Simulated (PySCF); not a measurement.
Removing the step error of a finite difference

System: C4H9O2Si, charge +1, singlet, geometry from GFN2-xTB (a state made from the parent by changing its charge), atoms displaced at random by about 0.03 Å a coordinate. Level: HF/STO-3G, gradient (PySCF). Sums are taken with unrounded values, so a last digit can differ.

Central differences of the energy along x of atom 8 gave a gradient component of -0.016305 Eh/bohr at step 0.05 and -0.016427 Eh/bohr at step 0.2 (atomic units).

**Question.** Extrapolate to zero step.

**Answer.** The leading error of a symmetric difference goes as h², so A(h) = A0 + c h². Then c = (-0.016427 - (-0.016305))/(0.2² - 0.05²) = -0.00326 (atomic units) and A0 = -0.016305 - c × 0.05² = -0.016297 Eh/bohr. The analytic value from the same program and level is -0.016297 Eh/bohr: the smaller step missed it by -0.000008, the extrapolation by 0.000000.
